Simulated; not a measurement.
Results at the PBE0-D4/def2-TZVP geometry: HOMO energy (ωB97M-V/def2-TZVPP) -8.73 eV; LUMO energy (PBE0/def2-TZVPP) -0.07 eV; LUMO energy (B3LYP/def2-TZVPP) -0.33 eV.

Each molecule was computed in one conformer, which needn't be the lowest.

Problem. Which molecule gave them?
A. `CC[N](C)[Zr]([OH])([Cl])[Cl]`
B. `[CH3][Zr]([CH3])([OH])[OH]`
C. `[OH][Zr]([F])([SH])[Cl]`
D. `C[NH][Zr]([F])([NH]C)[NH]C`

Solution. D. The others give `[OH][Zr]([F])([SH])[Cl]`: -9.99, -1.57, -1.78; `[CH3][Zr]([CH3])([OH])[OH]`: -9.41, -0.41, -0.67; `CC[N](C)[Zr]([OH])([Cl])[Cl]`: -9.22, -1.15, -1.36.

B3LYP here is the variant with VWN-RPA as its local correlation; programs differ in this.

Wall-clock time of a run on species here: PBE0-D4/def2-TZVP vibrational analysis, 3.6 min. It ran on 4 threads of Arm Neoverse V2. Shared host; development build.
